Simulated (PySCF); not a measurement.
**What binds AtS: the parts of the energy along the bond**

State: ²Π, doublet, unpaired electrons π ↑. ROHF-based CCSD(T) in PySCF 2.14 with At cc-pVTZ-PP with ECP60, S cc-pV(T+d)Z and At cc-pVQZ-PP with ECP60, S cc-pV(Q+d)Z (frozen core orbitals: 14; scalar-relativistic core potentials). Correlation energies are extrapolated as n⁻³ (n = 3, 4), Hartree–Fock as (n+1)·exp(−9√n). All energies in eV from At + S.

```tsv
R (Å)	HF/CBS	CCSD corr.	(T)	total
2.1203	0.371	-1.428	-0.2013	-1.259
2.2166	-0.245	-1.390	-0.2053	-1.840
2.3130	-0.567	-1.347	-0.2083	-2.123
2.4094	-0.683	-1.309	-0.2109	-2.203
2.5058	-0.655	-1.282	-0.2139	-2.151
2.6262	-0.485	-1.266	-0.2197	-1.970
2.7467	-0.220	-1.271	-0.2294	-1.721
```

A fit to the total gives Re = 2.4128 Å, De = 2.203 eV, ωe = 369.8 cm⁻¹, Be = 0.1044 cm⁻¹ (masses 209.9871 and 31.9721 u).

**Question.** At R = 2.4094 Å the CCSD correlation energy is -0.304593 hartree in the smaller basis and -0.334447 in the larger. Extrapolate it.

**Answer.** (4³·E4 − 3³·E3)/(4³ − 3³) = -0.35623 hartree; the larger basis holds 93.9 % of it.

The T1 diagnostic is 0.038, large enough to doubt a single reference. The state was picked by a PBE0 search and need not be the measured ground state. Spin–orbit coupling, excitations beyond (T) and corrections to the Born–Oppenheimer picture are left out, and spin–orbit coupling matters for open p, d or f shells this heavy.
